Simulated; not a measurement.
Kinetic energies: the exact non-interacting value of the Kohn-Sham orbitals and orbital-free approximations, as 100 (|E| - |E exact|)/|E exact|, negative where the magnitude is too small. Species: P [Ne] 3s2 3p3; Be3+ 1s1; Re [Xe] 4f14 5d5 6s2; Po4+ [Hg]; As3+ [Ar] 3d10 4s2. Calculated with a radial shooting solver on a logarithmic mesh with Libxc functionals: non-relativistic Kohn-Sham, PBE, spin-polarised, spherical densities, point nucleus. Every spin shell is full or empty, so the densities are truly spherical. Functionals are evaluated on that one density, not self-consistently.

| functional | P | Be3+ | Re | Po4+ | As3+ |
|---|---|---|---|---|---|
| exact (hartree) | 340.654 | 7.97452 | 15784.2 | 20672.5 | 2232.13 |
| Thomas-Fermi | -7.37 | -8.41 | -4.75 | -4.53 | -6.10 |
| von Weizsacker | -38.08 | 0.00 | -63.79 | -65.17 | -52.16 |
| TF + vW | +54.55 | +91.59 | +31.46 | +30.30 | +41.74 |
| TF + vW/9 | -0.49 | +2.70 | -0.72 | -0.66 | -0.78 |
| TF + vW/5 | +5.02 | +11.59 | +2.49 | +2.43 | +3.47 |
| LC94 | +0.19 | +2.20 | -0.01 | +0.03 | -0.02 |
| APBEK | +0.33 | +2.05 | +0.02 | +0.06 | +0.06 |
| revAPBEK | +0.70 | +2.94 | +0.16 | +0.19 | +0.29 |
| Perdew 92 | -0.48 | +2.72 | -0.72 | -0.66 | -0.77 |
| Thakkar | 0.00 | +2.40 | -0.79 | -0.78 | -0.51 |
| Pearson | -1.59 | -2.38 | -0.89 | -0.81 | -1.17 |
| LKT | +31.39 | +62.51 | +16.29 | +15.64 | +22.58 |
| PG1 | +25.48 | +55.17 | +12.70 | +12.19 | +17.86 |
| DePristo-Kress | +0.08 | +2.82 | -0.23 | -0.19 | -0.12 |
| Ernzerhof | +0.16 | +6.58 | -0.51 | -0.46 | -0.42 |

Timing: 5 timed runs behind this took 0.07 to 0.34 s of wall time each (median 0.19 s), on one thread (processor not recorded).
